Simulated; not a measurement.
Computed with an electronic-structure code on PBE0-D4/def2-TZVP structures; ΔE is electronic, products minus reactants. CBS: MP2 limit from def2 TZ/QZ plus the TZ coupled-cluster correction, frozen cores. This one scheme is used for every species. Functionals use def2-TZVPP. B3LYP here is the variant with VWN-RPA as its local correlation; programs differ in this. Each species was taken in one conformer, which may not be the lowest.

Consider the ligand exchange at the Si–O bond: `C[Si](C)(N)O` + HCl → `C[Si](C)(N)Cl` + H₂O.

```tsv
level	ΔE (kcal/mol)	difference from CCSD(T)/CBS
PBE-D4	-4.1	-1.1
r2SCAN-D4	-2.7	0.3
PBE0-D4	-4.0	-1.0
B3LYP-D4	-2.4	0.6
ωB97X-V	-2.5	0.5
ωB97M-V	-2.6	0.4
B2PLYP	-1.7	1.3
PBE	-3.5	-0.5
r2SCAN	-2.6	0.4
PBE0	-3.5	-0.5
B3LYP	-1.5	1.5
HF/def2-TZVPP	-0.9	2.1
MP2/def2-TZVPP	-2.9	0.1
SCS-MP2/def2-TZVPP	-2.0	1.0
CCSD/def2-TZVPP	-1.3	1.7
CCSD(T)/def2-TZVPP	-1.6	1.4
HF/def2-QZVPP	-0.8	2.2
MP2/def2-QZVPP	-3.7	-0.7
SCS-MP2/def2-QZVPP	-2.7	0.3
HF/CBS(def2)	-0.8	2.2
MP2/CBS(def2)	-4.3	-1.3
CCSD/CBS(def2)	-2.6	0.4
CCSD(T)/CBS	-3.0	0
```

Largest T1 diagnostic among the species: 0.010.

In def2-TZVPP, CCSD(T) changes the Hartree–Fock value by −0.7 kcal/mol (the triples alone add −0.4 kcal/mol) and MP2 changes it by −2.0 kcal/mol. The D4 term adds −0.9 kcal/mol with B3LYP and −0.5 kcal/mol with PBE0; it sums over pairs of atoms, weighted by their polarisabilities, and B3LYP, whose exchange is more repulsive, gets the larger term.

CCSD(T)/CBS has its own doubt, a few kJ/mol and more with outer-core shells, so smaller differences from it don't rank the levels.

Wall-clock times of runs on species here (2 to 14 atoms): B97M-V/def2-TZVPP single point (3 runs), 0.55 to 13 s each on 2 to 4 threads; MP2/def2-QZVPP single point (2 runs), 3.5 to 38 s each on 2 to 4 threads, plus one NVIDIA H100 GPU for one of the runs. They ran on AMD EPYC 7R13 or Arm Neoverse V1 (where recorded). Some hosts and some GPUs were shared with other jobs. The program was a development build.
